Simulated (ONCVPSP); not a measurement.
**einsteinium (Es): ONCV pseudisation with PBE, fully relativistic reference atom.**

```json
{
 "Element": "einsteinium",
 "Generator": "ONCVPSP 4.0.1",
 "Type": "optimised norm-conserving Vanderbilt (ONCV)",
 "Functional": "PBE",
 "Relativity": "fully relativistic",
 "Frozen core": "[Xe] 4f14 5d10",
 "Valence charge": "21",
 "Reference configuration": "5f10.5 6s2 6p6 6d0.5 7s2",
 "Partial waves": "6s+7s: rc 1.95 bohr, ncon 5, nbas 9, qcut 4.7 1/bohr, 3 projectors, debl 2.8 Ha; 6p: rc 1.65 bohr, ncon 4, nbas 9, qcut 4.3 1/bohr, 2 projectors, debl 3.8 Ha; 6d: rc 4.00 bohr, ncon 4, nbas 8, qcut 3.3 1/bohr, 2 projectors, debl 0.9 Ha; 5f: rc 1.00 bohr, ncon 4, nbas 8, qcut 10.5 1/bohr, 2 projectors, debl 1.7 Ha",
 "Local potential": "polynomial inside 1.00 bohr (lpopt 5, dvloc0 1 Ha)",
 "Core correction": "polynomial model core, fcfact 0.3"
}
```

Open shells are filled in proportion to 2j + 1.

All-electron outer shells of the reference configuration (PBE, scalar-relativistic, ld1.x):

```tsv
shell	level (eV)	outermost node (bohr)	outermost maximum (bohr)
5d	-134.25	0.38	0.69
6s	-60.28	0.67	1.15
6p	-26.19	0.77	1.41
5f	-6.84	0.38	0.84
7s	-4.46	1.52	3.17
6d	-1.21	0.92	2.26
```

Results:

```
Cutoffs needed             : 244 Ha and 282 Ha (the cutoffs (Ha) at which the residual kinetic energy of the hardest occupied pseudo-wave falls to 1 and 0.1 mHa per electron)
Ghost test                 : ghosts flagged at negative energy: s at -122.4 eV, p3/2 at -41.0 eV, d5/2 at -30.2 eV, d3/2 at -16.3 eV; GHOST(+) flagged for p1/2 at 28.6 eV; a true bound ghost makes a file unfit for plane-wave use
Configuration tests        : 2 of 4 tests not solved or not reliable
rms error of d²Exc/dni dnj : 5.04 mHa without and 2.45 mHa with the model core
```

Generation and tests took about 8.4 s on one core of a shared server CPU.
